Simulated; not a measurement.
Coulomb parameter of the 5f shell of the einsteinium ion Es+ in the model configuration [Rn] 5f10.5 7s1.5, as a second difference U = [E(n + 0.25) + E(n - 0.25) - 2 E(n)] / (0.25)^2 with all orbitals relaxed. "Bare": the charge of the atom changes with n. "Screened": the 7s shell takes up the change at fixed total charge, which measures U(5f,5f) + U(7s,7s) - 2 U(5f,7s). All-electron calculation, Dirac Kohn-Sham, PBE, spin-unpolarised, spherical densities, point nucleus; open shells are shared between the two j in proportion to 2j + 1. Program: a radial shooting solver on a logarithmic mesh with Libxc functionals. Estimate both.

Answer. U(bare) = 13.090 eV, U(screened by 7s) = 4.208 eV.

Cost: 5 timed runs behind this needed 0.21 to 0.22 s of wall time each (median 0.22 s), on one thread of Arm Neoverse V2. The hosts were shared with other jobs, which can slow a run.
